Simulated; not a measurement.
Q: These are the eigenvalues of the occupied orbitals of an atom or ion with whole-number occupations (hartree). Method: scalar-relativistic Kohn-Sham, SCAN, spin-polarised, spherical densities, finite nucleus; meta-GGA in the generalised Kohn-Sham scheme; Fermi nuclear charge, rms radius of each element as measured or else 0.836 A^(1/3) + 0.57 fm; computed with a radial shooting solver on a logarithmic mesh with Libxc functionals.

| orbital | eigenvalue |
|---|---|
| 1s up | -3840.669 |
| 1s down | -3840.501 |
| 2s up | -869.5112 |
| 2s down | -869.3999 |
| 2p up | -769.9320 |
| 2p down | -769.7538 |
| 3s up | -343.9086 |
| 3s down | -343.3477 |
| 3p up | -314.8563 |
| 3p down | -314.2977 |

Which element is it, and in what charge state? The configuration may be excited. Open shells, if any, are filled with parallel spins first.

A: Z = 86, radon, charge +69: Rn69+ in [Ne] 3s2 3p5. The list shows which subshells hold electrons but not how many an open one holds; the 1s level, -3840.7 hartree, gives Z - s = 87.6 by -(Z - s)^2/2, which with screening and relativity narrows Z to a few neighbours, and the depths of the outer levels then fix element, charge and occupations together.

Timing: the run behind this took 0.11 s of wall time on one thread (processor not recorded).
